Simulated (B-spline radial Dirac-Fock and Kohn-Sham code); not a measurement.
# Neutral americium: differential elastic cross section for electrons at 223 eV

Model: relativistic (Dirac) partial waves in the static field of the Dirac-Fock atom with Furness-McCarthy exchange, without polarisation or absorption potentials. Program: an atomic code on a B-spline grid. Below a few hundred eV the neglected polarisation potential matters, most of all at small angles.

```
θ (°)  dσ/dΩ (a₀²/sr)  Sherman function
    0             156             0.000
   10            25.5            -0.017
   20            5.48             0.002
   30            4.68             0.079
   40            1.30             0.214
   50           0.303            -0.182
   60            1.14            -0.235
   70            1.25            -0.177
   80           0.699            -0.058
   90           0.435             0.214
  100           0.306             0.331
  110           0.101             0.204
  120           0.228            -0.295
  130           0.625            -0.163
  140           0.571            -0.130
  150           0.101            -0.174
  160           0.231             0.106
  170            1.21             0.023
  180            1.82             0.000
```

The total elastic cross section is 19.5 a₀², the first transport cross section 6.54 a₀² and the second, weighted with (3/2) sin²θ, 8.67 a₀². The mean deflection is ⟨1 − cos θ⟩ = 0.335, and 11 % of the collisions scatter beyond 90°.

On this grid of angles the cross section has minima near 50°, 110°, 150°, from interference among the few low partial waves with large phase shifts.

Phase shifts modulo π (rad) for κ = −1 to −5: -1.261, -0.627, -0.102, -0.022, -0.459.

Values without a named source are computed, but for edge energies of neutral atoms, which are taken from tables.
